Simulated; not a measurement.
Several settings on one geometry of the cluster Mo2C2 (that of the charge 0 singlet, PBE0-D4/def2-TZVP). The program on 4 threads of Arm Neoverse V1 on a shared host; times are rough.

```xyz
4

Mo   -1.472   -0.505    0.466
Mo    0.130    0.917    0.728
C     1.236    0.171   -0.612
C     0.106   -0.583   -0.582
```

Totals from different functionals, basis sets or treatments of relativity can't be compared as stabilities.

In the def2 sets Mo takes a core potential; there is no spin–orbit coupling. HSE06 is defined as in plane-wave codes, on full-range PBE exchange. Correlated methods freeze 2 core orbitals; core or outer-core shells of Mo are correlated, in sets that lack core-valence functions.

At PBE0-D4/def2-TZVP a triplet lies 0.41 eV below the restricted singlet of charge 0, at its own geometry.

The spins typed aren't always the lowest for that charge.

Question: Give the basis size and estimate the energy, ⟨S²⟩, dipole and time of these runs.

| run | method | charge | state | further keys |
| --- | --- | --- | --- | --- |
| 1 | UKS HSE06/def2-mTZVPP | 1 | doublet | scf: {omitted_lower_state_checks: [starts]}; forces asked |
| 2 | RKS revPBE/def2-TZVP | 0 | singlet | scf: {lower_state_search: light}; forces asked |
| 3 | RKS B2GP-PLYP/def2-mTZVPP | 0 | singlet | forces asked |

Answer: 
```json
{"run": "1", "functions": "104", "energy (Eh)": "-212.0538", "⟨S²⟩": "1.30", "dipole (D)": "–", "wall time": "6.5 s"}
{"run": "2", "functions": "142", "energy (Eh)": "-212.5865", "⟨S²⟩": "–", "dipole (D)": "4.96", "wall time": "4.4 s"}
{"run": "3", "functions": "104", "energy (Eh)": "-211.9777", "⟨S²⟩": "–", "dipole (D)": "4.82", "wall time": "8 s"}
```

At UKS HSE06/def2-mTZVPP the charge 1 doublet is spin-contaminated (final ⟨S²⟩ up to 1.30, 0.75 for a pure state). The restricted singlet is unstable towards broken spin symmetry at other levels; at RKS revPBE/def2-TZVP this wasn't settled. At RKS B2GP-PLYP/def2-mTZVPP the restricted singlet is unstable: a solution with broken spin symmetry lies lower.
